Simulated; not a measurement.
Problem. Charge is removed step by step from the 2p down level of the neon ion Ne+, starting from [He] 2s2 2p(up 3, down 2). Code: a radial shooting solver on a logarithmic mesh with Libxc functionals. Model: non-relativistic Kohn-Sham, PBE, spin-polarised, spherical densities, point nucleus. At the starting occupation the eigenvalue is -31.193 eV. Estimate the energy to remove one whole electron from this level, the eigenvalue at the end, and how far E(n) bends from a straight line.

Solution. Delta-SCF 41.385 eV; final eigenvalue -52.000 eV; the deviation from the straight line is -2.603 eV at 0.5 electron removed, the largest on the grid computed. Slater's transition state (half an electron removed) gives 41.279 eV. Integrating minus the eigenvalue over the occupation (Janak's theorem) gives 41.385 eV. The mean slope of the eigenvalue, de/dn, is 20.8 eV per electron. Ionisation energy of Ne+ in the NIST Atomic Spectra Database: 40.963 eV (measured).

Cost: 9 timed runs behind this needed 0.1 to 0.11 s of wall time each (median 0.1 s), on one thread (processor not recorded).
